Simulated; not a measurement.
```yaml
crystal:
  periodic: [false, false, false]
  atoms:
    - {symbol: C, position_ang: [-1.280039, -0.814385, 1.142791]}
    - {symbol: Al, position_ang: [-0.057643, -1.044904, -0.346436]}
    - {symbol: Cl, position_ang: [1.756586, -2.105548, -0.037715]}
    - {symbol: Cl, position_ang: [-0.843072, -1.183277, -2.315132]}
    - {symbol: As, position_ang: [1.036388, 1.361502, -0.621765]}
    - {symbol: H, position_ang: [-0.755387, -0.518747, 2.055525]}
    - {symbol: H, position_ang: [-2.045889, -0.064548, 0.926134]}
    - {symbol: H, position_ang: [-1.796825, -1.755417, 1.354964]}
    - {symbol: H, position_ang: [0.655403, 2.500053, 0.290759]}
    - {symbol: H, position_ang: [2.530963, 1.487327, -0.496074]}
    - {symbol: H, position_ang: [0.864914, 2.081143, -1.932551]}
basis:
  gaussian: {orbitals: "6-31G*"}
total_charge: 1
magnetization: {spin_polarized: true, initial_magnetization: 2}
hamiltonian: {xc: {name: PBE-QIDH}}
```

```sh
$ dft run in.yaml --threads 4 --pin off --events-out ev --progress --plain --max-ram 11315MiB
```

How does the program answer? (Best estimate.)

Computed: The input was rejected before any iteration.
```
Error: a molecule whose nuclei and cores have a total charge of 92 cannot have a net charge of 1 together with 2 unpaired electrons
```
